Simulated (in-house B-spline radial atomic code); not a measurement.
## RPA and G0W0 on r2SCAN0: Rf2+

Configuration [Rn] 5f14 7s2, mean-field start r2SCAN0. Computed with an all-electron radial atomic-structure program (B-spline basis): all electrons, scalar-relativistic (spin-free one-electron X2C), finite nucleus, each spin shell either full or empty, empty states to l = 9 with an (l + 1/2)⁻⁴ tail; G0W0 by contour deformation at full frequency.

Without the two-electron picture change, the correlation of inner shells comes somewhat too large for so heavy an element.

Command:
```bash
python run_gw.py task.json out
```
Settings (radii: box in bohr, nucleus in fm):
```
Z                        104
electrons                102
configuration            [Rn] 5f14 7s2
hamiltonian              x2c
method                   r2scan0
lmax                     9
rms_radius               5.95324
spin_polarised           False
box_radius               17.55
intervals                68
ion_configuration        [Rn] 5f14 7s1
```

Run time, properties included: 31 s on 1 thread of Arm Neoverse N1, with other jobs on the host.

Energies (hartree):

```tsv
term	value
mean-field total	-38525.91492
Hartree-Fock functional on these orbitals	-38516.08550
direct second order	-11.228
second-order exchange	2.6925
SOSEX correction	2.522
```

(1) What is the RPA correlation energy, and what remains with SOSEX?

Quasi-particle levels (eV):

| level | occupied | mean field | Σx - vxc | Σc | QP weight | G0W0 |
| --- | --- | --- | --- | --- | --- | --- |
| 7s | yes | -21.005 | -1.20 | ? | ? | ? |
| 6d | no | -16.819 | 4.76 | -2.38 | 0.827 | -14.438 |

G0W0 = mean field + (Σx - vxc) + Σc, with Σc (partial-wave tail included) taken at the quasi-particle energy. Only the outer levels were computed. Levels of low weight are left out.

(2) Where does G0W0 put 7s?

(3) What does it cost to remove one electron (to [Rn] 5f14 7s1) by differences of total energies, each species on its own start (correlation terms add to the Hartree-Fock functional)?

## Answers

(1) RPA gives -9.7704 hartree (-2.61 eV per electron); RPA + SOSEX gives -7.2484, and the second-order doubles -8.5357 hartree (no singles). SOSEX takes back 26 % of the RPA value.

(2) At -24.019 eV, with Σc = -1.81 eV and a quasi-particle weight of 0.939. The tabulated removal energy is 23.84 ± 0.04 eV (NIST, tabulated theory); the calculation leaves out spin-orbit coupling, Breit and QED terms, and what these don't explain is the method's own error.

(3) r2SCAN0 23.255 eV, Hartree-Fock functional 22.049 eV, + RPA 23.963 eV, + RPA + SOSEX 23.577 eV, + second order 24.844 eV. Tabulated: 23.84 ± 0.04 eV (NIST, tabulated theory); the calculation leaves out spin-orbit coupling, Breit and QED terms, and what these don't explain is the method's own error.
